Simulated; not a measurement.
Values are calculated unless marked as measured or tabulated.
All-electron atom: the actinium ion Ac26.6+ in [Kr] 4d10 4f14 5s1.4 5p1 (fractional occupations, a model configuration). Code: a radial shooting solver on a logarithmic mesh with Libxc functionals. Model: Dirac Kohn-Sham, PBE, spin-unpolarised, spherical densities, finite nucleus; open shells are shared between the two j in proportion to 2j + 1; Fermi nuclear charge, rms radius 5.6697 fm.

Unscreened Slater integrals over Kohn-Sham orbitals (eV). Large and small components are both included.

F0(5p3/2,5p3/2): 33.678
F2(5p3/2,5p3/2): 18.134
F0(5p3/2,5p1/2): 34.860
G2(5p3/2,5p1/2): 17.953
F0(5p3/2,5s1/2): 35.223
G1(5p3/2,5s1/2): 23.001
F0(5p3/2,4f7/2): 41.095
F2(5p3/2,4f7/2): 13.596
G2(5p3/2,4f7/2): 4.1751
G4(5p3/2,4f7/2): 3.9226
F0(5p1/2,5p1/2): 36.267
F0(5p1/2,5s1/2): 36.693
G1(5p1/2,5s1/2): 25.367
F0(5p1/2,4f7/2): 43.616
G4(5p1/2,4f7/2): 4.7988
F0(5s1/2,5s1/2): 37.144
F0(5s1/2,4f7/2): 44.403
G3(5s1/2,4f7/2): 5.3533
F0(4f7/2,4f7/2): 67.304
F2(4f7/2,4f7/2): 34.909
F4(4f7/2,4f7/2): 22.588
F6(4f7/2,4f7/2): 16.462

The calculation behind this took 0.17 s on one thread (processor not recorded).
